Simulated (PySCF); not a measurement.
PySCF input for C₃H₂F₂O₂, SMILES C=C1OC(F)(F)O1, C-PCM-B3LYP/def2-SVP. The structure is a stationary point at TPSSh-D3(BJ)/def2-SVP. This is a generated structure with no PubChem entry under its InChIKey; it may be hypothetical.

```python
import numpy as np
from pyscf import gto, scf, dft
from pyscf.solvent import pcm

mol = gto.M(
    atom='''
    C    -0.00000000    0.00000000    2.49029870
    C    -0.00000000   -0.00000000    1.16782959
    O    -1.01776325    0.00000001    0.22633795
    C     0.00000000   -0.00000000   -0.73334631
    F    -0.00000001   -1.07280285   -1.51268647
    F     0.00000001    1.07280286   -1.51268646
    O     1.01776325   -0.00000001    0.22633795
    H    -0.94578624    0.00000000    3.02912860
    H     0.94578624   -0.00000001    3.02912860
    ''',
    basis='def2-SVP',
    charge=0,
    spin=0,
    max_memory=1600,
    verbose=3,
)
mf = dft.RKS(mol, xc='b3lyp').density_fit(auxbasis='def2-universal-jkfit')
mf.grids.level = 3
mf.conv_tol = 1e-9
mf.max_cycle = 100
mf.kernel()
res = {}
for name, eps in {'water': 78.355, 'ethylethanoate': 5.9867, 'n-hexane': 1.8819}.items():
    s = mf.PCM()
    s.with_solvent.method, s.with_solvent.eps, s.with_solvent.lebedev_order = 'C-PCM', eps, 29
    s.kernel(mf.make_rdm1())
    res[name] = (s.e_tot, eps, s.dip_moment(), s.mo_energy, s.converged)
    print(f'{name}: electrostatic solvation free energy {(s.e_tot - mf.e_tot) * 627.509474:.3f} kcal/mol')
```

Program output:

```
converged SCF energy = -465.254767068853

WARN: PCM is an experimental feature. It is still in testing.
Features and APIs may be changed in the future.

converged SCF energy = -465.258113777012
Dipole moment(X, Y, Z, Debye):  0.00000, -0.00000,  1.50972
water: electrostatic solvation free energy -2.100 kcal/mol

WARN: PCM is an experimental feature. It is still in testing.
Features and APIs may be changed in the future.

converged SCF energy = -465.257560535098
Dipole moment(X, Y, Z, Debye): -0.00000, -0.00000,  1.45012
ethylethanoate: electrostatic solvation free energy -1.753 kcal/mol

WARN: PCM is an experimental feature. It is still in testing.
Features and APIs may be changed in the future.

converged SCF energy = -465.256302062376
Dipole moment(X, Y, Z, Debye):  0.00000, -0.00000,  1.32678
n-hexane: electrostatic solvation free energy -0.963 kcal/mol
```

Self-consistency was reached.

Cost: roughly 50 core-seconds.
